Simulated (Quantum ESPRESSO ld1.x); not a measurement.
Values are calculated unless marked as measured or tabulated.
Problem. Es2+, configuration [Rn] 5f11 (the NIST ground configuration). Code: ld1.x of Quantum ESPRESSO 7.5. Model: scalar-relativistic Kohn-Sham, LDA (Slater exchange, Perdew-Wang correlation), spin-polarised, spherical densities, point nucleus; open shells are filled with parallel spins first. Some entries of the table are withheld. Estimate them.

orbital  occ.  eigenvalue (hartree)  r(max) (bohr)
1s down     1              -5118.77         0.0070
1s up       1              -5118.77         0.0070
2s up       1              -985.451          0.043
2s down     1              -985.450          0.043
2p up       3              -794.185          0.037
2p down     3              -794.184          0.037
3s up       1              -254.858          0.123
3s down     1              -254.844          0.123
3p up       3              -202.733          0.127
3p down     3              -202.718          0.127
3d up       5              -162.907          0.104
3d down     5              -162.895          0.104
4s up       1              -67.9606          0.271
4s down     1              -67.9499          0.271
4p up       3              -51.0090          0.293
4p down     3              -50.9991          0.293
4d up       5              -35.8544          0.295
4d down     5              -35.8435          0.295
4f up       7              -20.4189          0.254
4f down     7              -20.4038          0.254
5s up       1              -15.9841          0.551
5s down     1              -15.9394          0.551
5p up       3              -10.5576          0.617
5p down     3              -10.5026          0.617
5d up       5              -5.39539          0.690
5d down     5              -5.33302          0.690
6s up       1              -2.71319           1.16
6s down     1              -2.65925           1.16
6p up       3              -1.46451           1.42
6p down     3              -1.42632           1.42
5f up       7                   (1)            (2)
5f down     4                   (3)            (4)
7s up       0              -0.58051            (5)
7s down     0              -0.57219            (6)
6d up       0              -0.49567           2.11
6d down     0              -0.48100           2.15

Solution. 
(1) 5f up eigenvalue (hartree): -0.73513
(2) 5f up r(max) (bohr): 0.850
(3) 5f down eigenvalue (hartree): -0.67692
(4) 5f down r(max) (bohr): 0.850
(5) 7s up r(max) (bohr): 2.87
(6) 7s down r(max) (bohr): 2.89

Run time: the calculation behind this needed 1 s of wall time on one thread (processor not recorded).
